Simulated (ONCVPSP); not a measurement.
# PBE ONCV dataset for erbium, scalar-relativistic all-electron reference.

erbium (Er), optimised norm-conserving Vanderbilt (ONCV), made with ONCVPSP 4.0.1 (PBE, scalar-relativistic). Core [Kr] 4d10, reference 4f12 5s2 5p6 6s1.75 6p0.25. Waves: 5s+6s: rc 1.85 bohr, ncon 5, nbas 8, qcut 7.4 1/bohr, 2 projectors; 5p+6p: rc 2.70 bohr, ncon 4, nbas 9, qcut 5.7 1/bohr, 2 projectors; d scattering state at 0.23 Ha: rc 2.95 bohr, ncon 4, nbas 7, qcut 3.1 1/bohr, 2 projectors, debl 2.4 Ha; 4f: rc 1.10 bohr, ncon 3, nbas 7, qcut 17.2 1/bohr, 2 projectors, debl 3.3 Ha. Local part: polynomial inside 0.85 bohr (lpopt 5, dvloc0 0 Ha). Core correction: Teter function, parameters optimised by the program.

All-electron outer shells of the reference configuration (PBE, scalar-relativistic, ld1.x):

| shell | level (eV) | outermost node (bohr) | outermost maximum (bohr) |
| --- | --- | --- | --- |
| 4d | -165.74 | 0.25 | 0.51 |
| 5s | -52.27 | 0.60 | 1.11 |
| 5p | -26.79 | 0.65 | 1.28 |
| 6s | -4.06 | 1.52 | 3.34 |
| 4f | -3.53 | – | 0.51 |
| 6p | -1.32 | 1.87 | 4.68 |

Q: Does the generator finish with these settings?

A: No. ONCVPSP 4.0.1 stopped with "ERROR pspot: first pseudo wave function has node, program will stop": the optimised pseudo-wave of the first projector has a node, so the radial equation cannot be inverted for a potential. It happened in the s channel.

Cost: the ONCVPSP run behind this lasted 0.38 s of wall time on one thread (processor not recorded).
